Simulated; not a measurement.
Program: an electronic-structure code. Geometries: PBE0-D4/def2-TZVP. ΔE: electronic, gas phase. CCSD(T)/CBS adds triple-zeta CCSD(T) − MP2 to the extrapolated MP2 energy (def2 sets, frozen cores). Functionals use def2-TZVPP. B3LYP here is the variant with VWN-RPA as its local correlation; programs differ in this. For Ge outer-core shells are correlated without core-valence functions, which leaves a few kJ/mol of doubt a bond. Scalar relativity is left out up to krypton.

`[GeH3][Al]1[CH2][SiH2]1` + `BCCl` → `[Cl][Al]1[CH2][SiH2]1` + `B[CH2][GeH3]`  (redistribution)

`[GeH3][Al]1[CH2][SiH2]1`:

```xyz
11

Ge    1.313   -2.292    0.137
Al    0.063   -0.162    0.198
C    -0.514    1.329   -0.934
Si   -1.231    1.684    0.809
H     0.372   -3.463    0.478
H     1.940   -2.577   -1.240
H     2.444   -2.293    1.182
H     0.337    1.984   -1.162
H    -1.181    1.301   -1.794
H    -0.833    2.962    1.460
H    -2.710    1.528    0.867
```

`BCCl`:

```xyz
7

B    -0.249   -0.788   -0.441
C     0.170    0.464    0.369
Cl    0.276    2.004   -0.524
H    -0.320   -1.821    0.161
H    -0.495   -0.753   -1.607
H     1.144    0.285    0.840
H    -0.526    0.610    1.203
```

`[Cl][Al]1[CH2][SiH2]1`:

```xyz
8

Cl   -0.746   -2.840    1.886
Al   -0.190   -1.236    0.673
C    -0.603    0.622    0.342
Si    0.840    0.151   -0.868
H    -0.526    1.518    0.957
H    -1.551    0.654   -0.214
H     0.640    0.376   -2.326
H     2.135    0.754   -0.450
```

`B[CH2][GeH3]`:

```xyz
10

B     1.257   -0.848    0.135
C     0.313    0.123    0.838
Ge   -1.038    0.507   -0.577
H     1.032   -2.026    0.135
H     2.186   -0.441   -0.503
H     0.719    1.104    1.091
H    -0.281   -0.280    1.661
H    -1.804   -0.769   -0.954
H    -0.368    1.091   -1.830
H    -2.017    1.539    0.003
```

| level | ΔE (kJ/mol) |
| --- | --- |
| B3LYP-D4 | -191.9 |
| r2SCAN | -196.4 |
| B3LYP | -189.7 |
| MP2/def2-TZVPP | -213.6 |
| CCSD/def2-TZVPP | -201.0 |
| CCSD(T)/def2-TZVPP | -201.2 |
| HF/CBS(def2) | -200.0 |
| CCSD/CBS(def2) | -200.0 |

Question: What does CCSD(T)/CBS give? (Best estimate.)

Answer: the program gave: -200.2 kJ/mol. The listed levels differ from it by 8.3, 3.8, 10.5, -13.4, -0.8, -1.0, 0.2, 0.2 kJ/mol.

Largest T1 diagnostic among the species: 0.013.

From PBE to PBE0 (25 % exact exchange), in def2-TZVPP and without D4, ΔE moves by −6.6 kJ/mol.

CCSD(T)/CBS has its own doubt, a few kJ/mol and more with outer-core shells, so smaller differences from it don't rank the levels.

Wall times of runs on species here (7 to 11 atoms): PBE0-D4/def2-TZVPP single point (4 runs), 1.8 to 4.5 s each on 2 to 4 threads; B3LYP-D4/def2-TZVPP single point (4 runs), 2.4 to 7.5 s each on 2 to 4 threads; PBE0-D4/def2-TZVP relaxation (4 runs), 13 to 66 s each on 2 to 4 threads; CCSD(T)/def2-TZVPP single point (4 runs), 17 s to 3 min each on 2 to 4 threads; PBE0-D4/def2-TZVP vibrational analysis (3 runs), 53 s to 2.4 min each on 2 threads. They ran on Arm Neoverse V1 or Arm Neoverse V2. The hosts were shared with other jobs. The program was a development build.
